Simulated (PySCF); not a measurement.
**Nuclear repulsion and electron count by hand**

System: BBr3 (SMILES BrB(Br)Br), singlet, at a GFN2-xTB geometry. Level: HF/STO-3G run with PySCF. Sums are taken with unrounded values, so a last digit can differ.

Coordinates (Å):

```
atom         x         y         z
----  --------  --------  --------
B1     0.01808  -0.01978  -0.03761
Br2   -1.50731  -1.11118  -0.13755
Br3    0.01971   1.66670  -0.86449
Br4    1.48502  -0.55270   1.00742
```

Work out the nuclear repulsion energy and the numbers of alpha and beta electrons.

In atomic units each pair adds Z_i Z_j / r_ij, with r in bohr (1 bohr = 0.529177 Å).
| pair | r (Å) | r (bohr) | Z_i Z_j | term (Eh) |
|---|---|---|---|---|
| B1-Br2 | 1.8783 | 3.5495 | 175 | 49.3034 |
| B1-Br3 | 1.8783 | 3.5495 | 175 | 49.3034 |
| B1-Br4 | 1.8783 | 3.5495 | 175 | 49.3034 |
| Br2-Br3 | 3.2522 | 6.1458 | 1225 | 199.3234 |
| Br2-Br4 | 3.2522 | 6.1458 | 1225 | 199.3234 |
| Br3-Br4 | 3.2522 | 6.1458 | 1225 | 199.3234 |
The sum is 745.8805 Eh; PySCF gives 745.8805 Eh. The atomic numbers add up to 110, so at charge +0 there are 110 electrons; multiplicity 1 means 0 unpaired, so 55 alpha and 55 beta.
